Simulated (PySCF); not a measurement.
## TDDFT excited states: C4H7F3O2S

Species: C4H7F3O2S.
Numbering: `[CH3:1][CH2:2][S:3](=[O:4])(=[O:5])[CH2:6][C:7]([F:8])([F:9])[F:10]` (hydrogens: H11, H12, H13 on C1; H14, H15 on C2; H16, H17 on C6)

Method used: TDDFT PBE0/def2-SVPD, vertical, gas phase, core orbitals frozen in the response (PySCF). Isolated species at its PBE0-D3(BJ)/def2-SVP geometry (one conformer only). Torsions of this conformer, `[CH3:1][CH2:2][S:3](=[O:4])(=[O:5])[CH2:6][C:7]([F:8])([F:9])[F:10]`: C1–C2–S3–O4 -67°, C2–S3–C6–C7 72°, S3–C6–C7–F8 -177°.

Task: Predict the UV-vis stick spectrum at this level.

Result: 

```tsv
state	E (eV)	ν̃ (cm⁻¹)	f	|μ| (D)	main configurations (H = HOMO, L = LUMO)
S1	7.56	61000	0.0056	0.44	H→L (89%)
S2	7.93	63960	0.010	0.59	H-1→L (90%)
S3	8.11	65390	0.015	0.69	H→L+1 (79%)
S4	8.38	67630	0.0010	0.18	H-2→L (72%)
S5	8.44	68050	0.149	2.16	H→L+2 (70%), H→L+3 (11%)
S6	8.50	68540	0.0081	0.50	H-1→L+1 (39%), H-1→L+2 (35%)
S7	8.56	69010	0.020	0.78	H-1→L+2 (41%), H-1→L+1 (27%), H-3→L (8%)
S8	8.64	69670	0.019	0.77	H-3→L (76%)
S9	8.73	70430	0.026	0.89	H→L+3 (71%), H→L+2 (15%)
S10	8.83	71250	0.0077	0.48	H→L+4 (41%), H→L+6 (28%)
```

Triplets, Tamm–Dancoff:

```json
{"state": "T1", "E (eV)": "7.27", "λ (nm)": "170.5", "main configurations (H = HOMO, L = LUMO)": "H→L (68%), H→L+1 (14%)"}
{"state": "T2", "E (eV)": "7.54", "λ (nm)": "164.3", "main configurations (H = HOMO, L = LUMO)": "H-1→L (61%), H-1→L+1 (15%), H-1→L+7 (10%)"}
{"state": "T3", "E (eV)": "7.70", "λ (nm)": "160.9", "main configurations (H = HOMO, L = LUMO)": "H→L+2 (60%), H→L (11%), H→L+3 (8%)"}
{"state": "T4", "E (eV)": "7.88", "λ (nm)": "157.4", "main configurations (H = HOMO, L = LUMO)": "H→L+1 (58%), H→L+6 (14%), H→L (12%)"}
```

The lowest singlet lies at 7.56 eV (164 nm, vacuum ultraviolet) and is weak; its leading configuration is HOMO→LUMO (89%). The strongest level in the table is S5 at 8.44 eV (147 nm, f = 0.149). Löwdin shares by element: HOMO oxygen 54%, carbon 14% or more, sulfur 12% (atoms not listed hold the other 20%); LUMO sulfur 23%, hydrogen 23% or more, carbon 10% or more (atoms not listed hold the other 44%). Weighted by f, the mean energy of these states is 8.45 eV. The listed states span 1.27 eV, and the widest gap between neighbours is 0.37 eV (S1 to S2). Orbital energies (eV): HOMO-3 -9.80, HOMO-2 -9.64, HOMO-1 -9.09, HOMO -8.78, LUMO 0.01, LUMO+1 0.56, LUMO+2 0.84. No computed singlet lies in the visible range (380 to 750 nm); the lowest, at 164 nm, stands 4.30 eV above its violet end (3.26 eV). All these states lie below the vertical ionisation energy of 10.75 eV (ΔSCF). The window holds the lowest 10 singlets.

The TDDFT PBE0/def2-SVPD run behind this (17 atoms in its input) took 13 min of wall time on one thread (processor not recorded).
